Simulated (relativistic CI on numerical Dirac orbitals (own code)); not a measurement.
**Level scheme of Mc13+**

Computed by Dirac-Coulomb-Breit CI, separate exchange-only KLI orbitals for each configuration, model QED, unscaled Slater integrals (own radial code, finite nucleus).

Configuration list (outside the closed core [Xe] 4f14 5d10 5f14 6s2): 6p6 6d2, 6p6 6d 7s, 6p6 7s2, 6p6 6d 6f, 6p5 6d3, 6p6 6d 7p, 6p6 6f2, 6p6 7s 7p, 6p6 6f 7s, 6p6 5g2, 6p6 6d 6g, 6p6 5g 7s, 6p6 6d 5g, 6p6 7p2, 6p6 6d 7d. Double excitations out of closed p, d and f shells are left out; levels of such configurations are missing from the list, as are those of other unlisted configurations, and high levels can miss mixing partners.

The lowest level is 6p6 6d2 3F_2, with 76 % of that term; Hund's rules for 6p6 6d2 give 3F with J = 2, in agreement.

```
No.  Configuration  Term  J  E (cm⁻¹)    %  Next component (%)  Lifetime (s)
  1        6p6 6d2    3F  2         0   76               22 1D              
  2        6p6 6d2    3P  0     24964   74               26 1S      5.30e-01
  3        6p6 6d2    3F  3     52859  100                          3.52e-04
  4        6p6 6d2    3P  2     64398   48               33 1D      6.70e-04
  5        6p6 6d2    3P  1     68857  100                          7.45e-04
  6        6p6 6d2    1G  4     68885   63               37 3F      2.60e-02
  7        6p6 6d2    3F  4    115894   63               37 1G      2.52e-04
  8        6p6 6d2    3P  2    122921   49               45 1D      2.39e-04
  9        6p6 6d2    1S  0    150318   73               26 3P      1.27e-04
 10      6p6 6d 7s    3D  1    246461  100                          8.91e-06
 11      6p6 6d 7s    3D  2    251723   72               27 1D      7.24e-06
 12      6p6 6d 7s    3D  3    303425  100                          6.98e-06
 13      6p6 6d 7s    1D  2    314914   72               28 3D      5.69e-06
 14      6p6 6d 7p   3F°  2    385600   73              21 1D°      3.61e-11
 15      6p6 6d 7p   3D°  1    394806   53              29 1P°      2.02e-11
 16      6p6 6d 7p   3P°  2    448096   43              37 3D°      2.15e-11
 17      6p6 6d 7p   3F°  3    449225   45              29 1F°      2.33e-11
 18        6p5 6d3   3D°  2    463173   25              24 5F°      6.67e-10
 19        6p5 6d3   5D°  1    467949   35              21 5F°      4.67e-10
 20        6p5 6d3   5D°  0    473664   64              33 3P°      4.08e-09
 21        6p5 6d3   3F°  3    480246   23              17 5G°      8.36e-10
 22        6p6 7s2    1S  0    503350   99        1 6p6 7p2 1S      1.13e-08
 23        6p5 6d3   5F°  3    503999   33              30 5D°      4.77e-09
 24        6p5 6d3   5S°  2    510280   33              20 5P°      1.33e-09
 25        6p5 6d3   5F°  4    512208   32              30 5G°      2.17e-09
 26        6p5 6d3   3F°  2    517401   43              32 5D°      4.29e-10
 27        6p5 6d3   5D°  1    521166   39              38 3D°      3.03e-10
 28        6p5 6d3   3G°  3    523562   44              26 3F°      4.33e-10
 29        6p5 6d3   3G°  5    523568   27              26 3H°      3.80e-09
 30        6p5 6d3   3F°  4    524186   30              17 1G°      1.92e-09
 31        6p5 6d3   3P°  0    527228   47              27 1S°      1.30e-09
 32        6p5 6d3   3H°  6    529083   45              20 3I°      7.80e-02
 33        6p5 6d3   3G°  4    536136   31              15 3F°      1.00e-09
 34        6p5 6d3   3G°  3    537210   27    21 6p6 6d 6f 3G°      5.29e-10
 35        6p5 6d3   3S°  1    537588   33              28 3P°      4.31e-10
 36        6p5 6d3   3D°  2    538674   32              25 1D°      1.12e-09
 37        6p5 6d3   3G°  3    539264   35    14 6p6 6d 6f 3G°      1.54e-09
 38      6p6 6d 6f   3F°  2    546343   39              21 1D°      2.00e-10
 39        6p5 6d3   3G°  5    550341   34              27 1H°      2.59e-09
 40        6p5 6d3   5D°  4    554399   34              19 3G°      1.56e-09
 41      6p6 6d 7p   3D°  2    555333   45              21 1D°      1.08e-11
 42      6p6 6d 6f   3H°  4    559557   51              15 1G°      1.11e-09
 43      6p6 6d 7p   3F°  3    559674   41              26 1F°      1.35e-11
 44      6p6 6d 7p   3P°  1    561364   43              30 3D°      1.26e-11
 45        6p5 6d3   3G°  4    562264   21              19 3F°      1.50e-10
 46        6p5 6d3   3P°  2    562486   41              15 3D°      3.40e-10
 47        6p5 6d3   3D°  2    564107   26              14 3F°      1.41e-10
 48      6p6 6d 6f   3D°  1    565369   25      17 6p5 6d3 3D°      3.92e-11
 49        6p5 6d3   3G°  4    565450   18              18 5F°      6.81e-11
 50      6p6 6d 7p   3P°  0    566955   98     2 6p6 7s 7p 3P°      1.12e-11
 51        6p5 6d3   5F°  5    568503   23              22 5G°      2.98e-10
 52      6p6 6d 6f   3F°  3    569436   21              14 3D°      3.24e-11
 53        6p5 6d3   3D°  3    574215   38              27 5P°      4.81e-10
 54        6p5 6d3   3D°  2    574474   30              20 3F°      1.84e-10
 55        6p5 6d3   3G°  5    574922   33    21 6p6 6d 6f 3H°      8.42e-11
 56        6p5 6d3   5G°  6    577187   53              27 3I°      4.27e-04
 57        6p5 6d3   3P°  1    583540   67              13 5D°      2.64e-10
 58        6p5 6d3   3D°  3    584081   44              21 1F°      1.65e-10
 59        6p5 6d3   3F°  4    585485   46              22 3G°      1.72e-09
 60        6p5 6d3   3G°  5    587717   31              24 3H°      4.73e-10
 61        6p5 6d3   3I°  7    587853  100                          1.03e-03
 62      6p6 6d 6f   3F°  3    595125   24      20 6p5 6d3 3F°      1.12e-10
 63      6p6 6d 6f   1G°  4    596145   22      21 6p5 6d3 3G°      9.14e-11
 64        6p5 6d3   3F°  3    597100   35              24 3D°      1.93e-10
 65        6p5 6d3   3P°  2    597262   18    17 6p6 6d 6f 3P°      4.19e-11
 66        6p5 6d3   3P°  1    598779   26              25 1P°      3.99e-12
 67        6p5 6d3   3P°  0    599598   70    14 6p6 6d 6f 3P°      6.45e-10
 68        6p5 6d3   1G°  4    602946   40              22 3F°      1.07e-09
 69        6p5 6d3   3H°  6    603778   66              26 1I°      5.42e-04
 70      6p6 6d 6f   3H°  5    603811   45      28 6p5 6d3 3G°      9.33e-11
```

Energies count from the lowest computed level; ° marks odd parity; lifetimes are radiative, by E1, M1, E2, M2, E3 decay to levels of this space only.

The mean weight of the leading LS term, summed over parents, in these 70 levels is 48 %, and that of the leading jj configuration (from the same eigenvectors) 83 %, so jj coupling describes them better and the LS labels are nominal.

At this charge energies of transitions that change n are usually good to better than 1 %, and those within a shell (Δn = 0) to a few per cent. Terms inside the open d or f shell come out 10 to 20 % too wide with unscaled integrals. Levels and lines within the n = 5 or 6 shells can be off by up to 10 % or somewhat more, and those that change n by about 2 %, since core polarisation is missing.

LS names give the leading component of a level, which can be under half, so a name can repeat, a term be missing and a line seem to break the LS rules.

Run time: the calculation behind this took 2.5 s (wall time) on one thread of Intel Xeon Platinum 8375C (Ice Lake). The host was shared with other jobs.
